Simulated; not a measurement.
A run on CH6AlFSn, SMILES `[CH3][SnH2][AlH][F]` with other settings.

```yaml
crystal:
  periodic: [false, false, false]
  atoms:
    - {symbol: C, position_ang: [0.512271, 1.745252, -0.074478]}
    - {symbol: Sn, position_ang: [-0.834802, 0.073265, 0.049172]}
    - {symbol: Al, position_ang: [0.420289, -2.266876, 0.033411]}
    - {symbol: F, position_ang: [-0.526816, -3.621435, 0.089560]}
    - {symbol: H, position_ang: [1.089481, 1.694774, -0.997611]}
    - {symbol: H, position_ang: [-0.057756, 2.674170, -0.062327]}
    - {symbol: H, position_ang: [1.198005, 1.738183, 0.772645]}
    - {symbol: H, position_ang: [-1.766151, 0.252806, 1.477666]}
    - {symbol: H, position_ang: [-1.934363, 0.184071, -1.261651]}
    - {symbol: H, position_ang: [1.982843, -2.525511, -0.023288]}
basis:
  gaussian: {orbitals: STO-3G}
hamiltonian: {xc: {name: B2GP-PLYP}}
accuracy: high
```

```sh
$ dft run in.yaml --threads 4 --pin off --events-out ev --progress --plain --max-ram 10444MiB
```

Output, abridged:

```
Functional definition: B2GP-PLYP
1022 factors; integrals over basis functions are off by at most 3.9e-8 eV
mean field evaluation 1: about -172611.4850 eV, gradient 2.2e1 eV
mean field evaluation 2: about -172611.4786 eV, gradient 2.2e1 eV
mean field evaluation 4: about -172613.7324 eV, gradient 1.3e0 eV
mean field evaluation 8: about -172613.7394 eV, gradient 2.9e-2 eV
mean field evaluation 16: about -172613.7394 eV, gradient 2.3e-7 eV
mean field -172613.73943136 eV, -6343.4379223077 hartree, gradient 1.7e-8 eV, S^2 0.000000; 0 other end points of the search recorded, 0 dependent functions left out
25 core orbitals not correlated: weight in the atoms' cores, before any rotation towards them, 0.999 or more for the frozen orbitals, at most 0.000 for the correlated occupied ones
reference -172613.73944922 eV, -6343.4379229640 hartree; 17, 17 occupied and 10, 10 virtual orbitals, 1022 factors
second order -4.46183917 eV of doubles, -0.00000000 eV of singles
Total energy: -172615.34571132 eV, -6343.4969520075 hartree
```

Hardware: 4 threads of an Intel Xeon Platinum 8488C on a shared host. Wall time 1.5 s, peak host memory 0.44 GiB.
